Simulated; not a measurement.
The numbers below are computed, except where a source is named.
Species: Mt48+. Configuration: [Kr] 4d10 4f14 5s1 (not the ground configuration).

Level of theory: scalar-relativistic Kohn-Sham, PBEsol, spin-polarised, spherical densities, point nucleus; open shells are filled with parallel spins first (spin-orbit coupling, left out, can overturn this in heavy ions) (a radial shooting solver on a logarithmic mesh with Libxc functionals).

Energy parts (eV):
part                       energy
total                 -1152695.28
kinetic                1522922.10
electron-nucleus      -2945734.39
Hartree                 285366.46
exchange-correlation    -15249.45

Orbitals (lengths in bohr, moments of r in powers of bohr; r(90%) holds 90 % of the orbital's charge):
orbital  occ.  eigenvalue (eV)  r(90%)
1s up       1        -181528.0  0.0195
1s down     1        -181527.2  0.0195
2s up       1        -37994.64  0.0681
2s down     1        -37994.14  0.0681
2p up       3        -29363.72  0.0708
2p down     3        -29363.28  0.0708
3s up       1        -11453.81   0.165
3s down     1        -11453.35   0.165
3p up       3        -9140.379   0.182
3p down     3        -9139.933   0.182
3d up       5        -7700.006   0.172
3d down     5        -7699.561   0.172
4s up       1        -4478.602   0.339
4s down     1        -4477.848   0.338
4p up       3        -3716.049   0.378
4p down     3        -3715.063   0.378
4d up       5        -3160.268   0.394
4d down     5        -3159.105   0.394
4f up       7        -2645.469   0.380
4f down     7        -2644.399   0.380
5s up       1        -2301.008   0.610
5s down     0        -2296.616   0.610
5p up       0        -2001.796   0.674
5p down     0        -1997.382   0.674
5d up       0        -1763.108   0.718
5d down     0        -1758.825   0.718
6s up       0        -1414.740   0.964
6s down     0        -1410.830   0.964

The highest occupied level is 5s up at -2301.0 eV. The density falls to 0.001 e/bohr^3 at r = 0.95 bohr. Spin moment in Bohr magnetons: 1. Summed over all electrons, <r^2> = 2.955 bohr^2, which gives a Langevin (diamagnetic) susceptibility term of -2.34 x 10^-6 cm^3/mol.

Timing: the run behind this took 0.26 s of wall time on one thread (processor not recorded).
